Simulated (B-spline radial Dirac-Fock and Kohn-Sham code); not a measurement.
# Binding energies of Fr¹⁵⁺

System: Fr¹⁵⁺ in the configuration [Xe] 4f14 5d4; nuclear rms radius 5.6951 fm (A = 223).

Level of theory: ΔSCF Dirac-Fock with Breit, self-energy and vacuum polarisation, finite nucleus, configuration average; a radial finite-basis atomic code. Correlation energy is missing from these numbers. Energies are counted from the vacuum level.

All terms are in eV, carry their sign (relaxation lowers the binding energy) and add up to the binding energy; ⟨r⟩ is the mean radius of the orbital in the initial state.

| subshell | −ε (Koopmans) | relaxation | Breit | self-energy | vacuum polarisation | binding energy | ⟨r⟩ (bohr) |
| --- | --- | --- | --- | --- | --- | --- | --- |
| K | 102127.4 | -91.61 | -395.52 | -273.17 | 63.04 | 101430.2 | 0.015 |
| L1 | 19077.7 | -51.91 | -47.68 | -43.03 | 9.48 | 18944.6 | 0.061 |
| L2 | 18343.2 | -57.28 | -78.78 | -2.66 | 0.88 | 18205.3 | 0.050 |
| L3 | 15429.9 | -52.25 | -43.88 | -3.80 | -0.30 | 15329.7 | 0.060 |
| M1 | 4997.4 | -26.27 | -9.24 | -10.08 | 2.19 | 4954.0 | 0.160 |
| M2 | 4666.0 | -27.68 | -15.64 | -0.86 | 0.22 | 4622.0 | 0.151 |
| M3 | 3996.9 | -24.96 | -8.10 | -0.99 | -0.09 | 3962.8 | 0.168 |
| M4 | 3466.5 | -28.35 | -6.91 | 0.67 | -0.10 | 3431.8 | 0.145 |
| M5 | 3328.2 | -27.42 | -4.53 | 0.31 | -0.09 | 3296.5 | 0.151 |
| N1 | 1462.9 | -8.52 | -2.10 | -2.62 | 0.57 | 1450.2 | 0.349 |
| N2 | 1315.1 | -8.59 | -3.60 | -0.18 | 0.05 | 1302.8 | 0.349 |
| N3 | 1143.1 | -7.24 | -1.63 | -0.21 | -0.03 | 1134.0 | 0.382 |
| N4 | 903.9 | -7.45 | -1.14 | 0.19 | -0.03 | 895.4 | 0.383 |
| N5 | 871.5 | -7.04 | -0.59 | 0.11 | -0.03 | 864.0 | 0.393 |
| N6 | 558.4 | -7.50 | -0.01 | 0.16 | -0.02 | 551.0 | 0.389 |
| N7 | 550.5 | -7.28 | 0.23 | 0.13 | -0.02 | 543.5 | 0.394 |
| O1 | 512.4 | -1.24 | -0.50 | -0.65 | 0.14 | 510.2 | 0.733 |
| O2 | 452.1 | -1.18 | -0.81 | -0.03 | 0.01 | 450.1 | 0.761 |
| O3 | 411.0 | -0.93 | -0.35 | -0.04 | -0.01 | 409.7 | 0.824 |
| O4,5 | 320.8 | -0.69 | -0.13 | 0.04 | -0.01 | 320.0 | 0.922 |

For the deepest level, K (1s), the Breit terms make up -0.390 % of the binding energy, QED -0.207 % and orbital relaxation -0.090 %.

Spin-orbit splittings: 2p 2875.7 eV, 3p 659.2 eV, 3d 135.3 eV, 4p 168.8 eV, 4d 31.47 eV, 4f 7.47 eV, 5p 40.40 eV.

Going to the tabulated ground configuration of the next ion removes an electron from O4,5 (5d), computed at 320.0 eV. NIST lists 324 ± 3 eV as the ionisation energy of this species (theoretical), +3.97 eV from the computed value. Where a p, d or f shell is open in either ion the computed value averages over both j values and all terms, while the table refers to the lowest levels; that difference holds spin-orbit splitting (largest in heavy or highly charged ions), term energies where several electrons share open shells, and correlation, and it can reach 10 % or more.
